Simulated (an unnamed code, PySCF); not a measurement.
Reaction 3 R1 → 4 P1, each structure at its B3LYP-D3(BJ)/def2-TZVP stationary point, reached from a drawn start (curvature not checked).
P1, C3H6 (SMILES C1CC1) (charge 0, multiplicity 1):
| atom | x (Å) | y (Å) | z (Å) |
|---|---|---|---|
| C | 0.8517 | 0.1562 | 0.0600 |
| C | -0.2823 | -0.7974 | -0.1945 |
| C | -0.5693 | 0.6412 | 0.1346 |
| H | 1.4036 | 0.0547 | 0.9846 |
| H | 1.4521 | 0.4690 | -0.7836 |
| H | -0.4491 | -1.1296 | -1.2102 |
| H | -0.4976 | -1.5439 | 0.5579 |
| H | -0.9787 | 0.8678 | 1.1098 |
| H | -0.9302 | 1.2821 | -0.6584 |
R1, C4H8 (SMILES C1CCC1) (charge 0, multiplicity 1):
```xyz
12

C      0.302     0.878    -0.568
C      1.041    -0.280     0.148
C     -0.315    -0.714     0.759
C     -1.028     0.116    -0.339
H      0.340     1.799     0.015
H      0.587     1.105    -1.595
H      1.414    -1.018    -0.564
H      1.848    -0.021     0.834
H     -0.531    -1.781     0.810
H     -0.465    -0.280     1.748
H     -1.289    -0.501    -1.200
H     -1.903     0.697    -0.049
```

P less R. No zero-point or thermal terms.

Frozen-core correlation throughout.

Codes used: unnamed code (Gaussian basis) for Hartree–Fock, density functionals and correlated methods; PySCF for the D3/D4 terms. All values are computed, each at the level named.

PBE/def2-TZVPP gives 1.264 eV for the reaction energy.

### Question
Predict the shift from PBE, with its sign, for: PBE-D3(BJ)/def2-TZVPP, r2SCAN/def2-TZVPP, PBE0/def2-TZVPP, wB97M-V/def2-TZVPP, B2PLYP/def2-TZVPP, MP2/cc-pVQZ, CCSD(T)/cc-pVTZ.

### Answer
PBE-D3(BJ)/def2-TZVPP 0.142; r2SCAN/def2-TZVPP -0.022; PBE0/def2-TZVPP 0.093; wB97M-V/def2-TZVPP 0.211; B2PLYP/def2-TZVPP 0.064; MP2/cc-pVQZ 0.217; CCSD(T)/cc-pVTZ 0.349 eV. 6 of 7 lie above PBE; the widest gap is to CCSD(T)/cc-pVTZ.

The unnamed code is an electronic-structure program.
